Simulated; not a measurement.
Start from `[CH3][Ga]([F])[SiH3]` and change one atom or group to get `[F][Ga]([SiH3])[Cl]`.

PBE0-D4/def2-TZVP geometries, multiplicity 1.

Scalar relativity is left out up to krypton.

```tsv
property	`[CH3][Ga]([F])[SiH3]`
size of the dipole moment (B3LYP/def2-TZVPP) / D	2.48
LUMO energy (PBE/def2-TZVPP) / eV	-2.29
HOMO–LUMO gap (PBE/def2-TZVPP) / eV	4.23
HOMO–LUMO gap (PBE0/def2-TZVPP) / eV	6.16
size of the dipole moment (PBE/def2-TZVPP) / D	2.36
LUMO energy (PBE0/def2-TZVPP) / eV	-1.53
```

Q: What does the change do to each property? (An estimate is asked.)

A: the program gave:
```
                                        property  `[F][Ga]([SiH3])[Cl]`  shift
size of the dipole moment (B3LYP/def2-TZVPP) / D                   3.15   0.67
               LUMO energy (PBE/def2-TZVPP) / eV                  -2.65  -0.36
             HOMO–LUMO gap (PBE/def2-TZVPP) / eV                   4.80   0.57
            HOMO–LUMO gap (PBE0/def2-TZVPP) / eV                   6.78   0.62
  size of the dipole moment (PBE/def2-TZVPP) / D                   2.98   0.62
              LUMO energy (PBE0/def2-TZVPP) / eV                  -1.90  -0.37
```

With PBE0 the HOMO falls by 0.99 eV and the LUMO falls by 0.37 eV, so the gap widens by about 0.62 eV. PBE moves the HOMO by -0.92 eV and ωB97M-V by -1.01 eV. Dipoles are sizes alone; their direction can turn.

B3LYP here is the variant with VWN-RPA as its local correlation; programs differ in this.

Positive LUMOs are unbound, so they and the gaps depend on the basis.

Wall-clock times of runs on species here (7 to 10 atoms): PBE0-D4/def2-TZVPP single point (2 runs), 1.8 to 3.2 s each; B97M-V/def2-TZVPP single point (2 runs), 3.5 to 9.5 s each; wB97M-V/def2-TZVPP single point (2 runs), 6 to 12 s each; PBE0-D4/def2-TZVP relaxation (2 runs), 17 to 19 s each; PBE0-D4/def2-TZVP vibrational analysis (2 runs), 58 s to 2.2 min each. They ran on 4 threads (processor not recorded). The program was a development build.
